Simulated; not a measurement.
Zr+, configuration [Kr] 4d3 (not the ground configuration). Calculated with a radial shooting solver on a logarithmic mesh with Libxc functionals: Dirac Kohn-Sham, B86b exchange with PBE correlation, spin-unpolarised, spherical densities, finite nucleus; open shells are shared between the two j in proportion to 2j + 1; Fermi nuclear charge, rms radius 4.2694 fm.

Unscreened Slater integrals over Kohn-Sham orbitals (eV). Large and small components are both included.

F0(4d5/2,4d5/2): 10.904
F2(4d5/2,4d5/2): 5.2594
F4(4d5/2,4d5/2): 3.3574
F0(4d5/2,4d3/2): 10.962
F2(4d5/2,4d3/2): 5.2881
G2(4d5/2,4d3/2): 5.2871
G4(4d5/2,4d3/2): 3.3757
F0(4d5/2,4p3/2): 13.208
F2(4d5/2,4p3/2): 5.9389
G1(4d5/2,4p3/2): 7.0871
G3(4d5/2,4p3/2): 4.2562
F0(4d5/2,4p1/2): 13.292
G3(4d5/2,4p1/2): 4.1788
F0(4d3/2,4d3/2): 11.020
F2(4d3/2,4d3/2): 5.3178
F0(4d3/2,4p3/2): 13.307
F2(4d3/2,4p3/2): 6.0163
G1(4d3/2,4p3/2): 7.2102
G3(4d3/2,4p3/2): 4.3309
F0(4d3/2,4p1/2): 13.393
G1(4d3/2,4p1/2): 7.0847
F0(4p3/2,4p3/2): 17.647
F2(4p3/2,4p3/2): 9.2500
F0(4p3/2,4p1/2): 17.850
G2(4p3/2,4p1/2): 9.3429
F0(4p1/2,4p1/2): 18.062

Cost: the calculation behind this took 0.11 s (wall time) on one thread (processor not recorded).
